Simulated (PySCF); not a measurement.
## Dipole moment and polarisability of `CC(=C=S)C(F)(F)F`

C4H3F3S.
SMILES with atom numbers: `[CH3:1][C:2](=[C:3]=[S:4])[C:5]([F:6])([F:7])[F:8]` (hydrogens: H9, H10, H11 on C1)

Geometry (GFN2-xTB, Å), atoms numbered from 1 in this order:
```
atom  x, y, z in Å
C1    -1.1681    0.6472    0.3780
C2     0.2078    0.2579   -0.0991
C3     1.1119    1.1115   -0.5003
S4     2.1556    2.1557   -0.9658
C5     0.4924   -1.2152   -0.0885
F6    -0.3704   -1.8995   -0.8619
F7     1.7204   -1.5224   -0.5203
F8     0.3745   -1.7415    1.1444
H9    -1.9221    0.1783   -0.2534
H10   -1.2848    1.7255    0.3384
H11   -1.3118    0.3051    1.4023
```

Level: wB97X-D/def2-SVPD (PySCF), static field, nuclei fixed, core orbitals frozen in the response. The polarisability tensor in these axes (au):

```
x    82.38  22.65 -12.70
y    22.65  81.93 -10.64
z   -12.70 -10.64  58.27
```

Q: What are the eigenvalues, a third of the trace, and Δα (Δα² = ½Σ(αi − αj)² over the three pairs)?

A: Principal values 52.75, 59.75 and 110.07 au; mean 74.19 au = 10.99 Å³ = 12.23 × 10⁻⁴⁰ C²·m²/J; Δα = 54.16 au (73 % of the mean).

Q: What is the dipole moment, and where does it point?

A: (-1.17, 1.97, 0.28) D, 2.31 D in size, pointing from the negative to the positive side. Measured along this direction, the outermost atoms are F7 at the negative end and H10 at the positive end.

Q: Refractivity n − 1 of an ideal gas of it at 298.15 K and 1 atm, from the electronic α?

A: N = p/kT = 2.4615 × 10¹⁹ cm⁻³, so n − 1 = 2π × N × 10.99 × 10⁻²⁴ cm³ = 1700 × 10⁻⁶ at long wavelengths, for an ideal gas.

Q: Directions of the eigenvectors, and the extent of the frame along each?

A: Largest value along (0.68, 0.66, -0.30), where the nuclei span 4.45 Å; middle along (-0.64, 0.74, 0.18), 4.50 Å; least along (0.34, 0.07, 0.94), 2.15 Å. 

Q: Form Σ f/ω² (atomic units) for the 8 lowest TDDFT singlets, given as eV and f, and set it beside the mean polarisability, which is this sum over all singlets: 2.39, 0.0000; 5.54, 0.0226; 5.91, 0.0000; 6.53, 0.0212; 7.05, 1.0926; 7.28, 0.0034; 7.50, 0.0000; 7.76, 0.0011.

A: They add up to 17.26 au, 23.3 % of the 74.19 au; the largest single term is 16.28 au, from the state at 7.05 eV. Terms in order: 0.00, 0.55, 0.00, 0.37, 16.28, 0.05, 0.00, 0.01 au. Higher excitations give the rest. The strengths listed sum to 1.141.

Q: Find the Langevin capture rate constant for O2+ (31.990 u) meeting this molecule (139.991 u), k = 2.342 × 10⁻⁹ cm³/s × √(α in Å³ / reduced mass in u).

A: The reduced mass is 26.04 u, so k = 1.52 × 10⁻⁹ cm³/s. The formula leaves out the permanent dipole, which adds to the capture rate.

Isolated species at its GFN2-xTB geometry, gas phase.

Time and hardware: the TDDFT wB97X-D/def2-SVPD run behind this (11 atoms in its input) took 40 s on one thread (processor not recorded).
